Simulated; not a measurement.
Ni₂H₄⁻. The state is a doublet with charge -1. Geometry relaxed at PBE-D4/def2-TZVPD.

| atom | x (Å) | y (Å) | z (Å) |
| --- | --- | --- | --- |
| Ni1 | -0.7334 | -0.9620 | 0.0510 |
| Ni2 | 1.0095 | 0.5949 | -0.3052 |
| H3 | -2.2597 | -1.0507 | 0.3137 |
| H4 | 1.2866 | 2.1175 | -0.4114 |
| H5 | -0.1744 | 0.3566 | 0.7049 |
| H6 | 0.8715 | -1.0562 | -0.3530 |

The order of the spin states hangs on the level: the quartet lies 0.05 eV below the doublet at PBE0-D4/def2-TZVPD, but 0.57 eV above it at PBE-D4/def2-TZVPD. The structure comes from a short search, and lower isomers may exist.

Problem. Estimate the harmonic wavenumbers at UKS PBE-D4/def2-TZVPD (unscaled). Is this a minimum?

Solution. 195, 322, 395, 403, 469, 617, 1189, 1194, 1392, 1464, 1682, 1685 cm⁻¹. Yes, no mode is imaginary beyond noise. Zero-point energy 65.8 kJ/mol. Hardware: 4 threads of Arm Neoverse V2 on a shared host. Wall time 45 s.
